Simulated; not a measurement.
Lr, configuration [Rn] 5f14 7s2 6d1 (not the ground configuration). Calculated with a radial shooting solver on a logarithmic mesh with Libxc functionals: Dirac Kohn-Sham, revPBE, spin-unpolarised, spherical densities, point nucleus; open shells are shared between the two j in proportion to 2j + 1.

Normalised radial functions P(r) = r R(r) (large component), r in bohr:

```
   r/bohr * 6p1/2, o 6p3/2, + 6d5/2 (the largest magnitude, 1.03, reaches the edge; | marks zero, & curves that meet)
 0.001609                             &*
 0.002685                             &*
  0.00448                             +o*
 0.007415                             +o *
  0.01237                             +  o *
  0.02065                             +   o*
  0.03445                             |+ *o
  0.05749                         *  o| +
  0.09516                       &     | +
   0.1588                            +|o    *
   0.2649                          +  |    *  o
   0.4421              *    o         |   +
   0.7377                            o|  +     *
    1.221                     +       |                      o   *
    2.038               +             |          *     o
      3.4                 +           |*  o
    5.673                      +      &
    9.467                           + &
    15.67                             &
```

6p1/2: eigenvalue -44.194 eV, 4 radial nodes at r = 0.0426, 0.128, 0.294, 0.648 bohr, <r> = 1.30 bohr, 90 % of the charge inside 1.88 bohr. 6p3/2: eigenvalue -25.804 eV, 4 radial nodes at r = 0.0541, 0.151, 0.340, 0.750 bohr, <r> = 1.59 bohr, 90 % of the charge inside 2.33 bohr. 6d5/2: eigenvalue -1.055 eV, 3 radial nodes at r = 0.136, 0.351, 0.875 bohr, <r> = 3.59 bohr, 90 % of the charge inside 6.16 bohr.

Timing: the run behind this took 0.28 s of wall time on one thread of Arm Neoverse V2. The host was shared with other jobs.
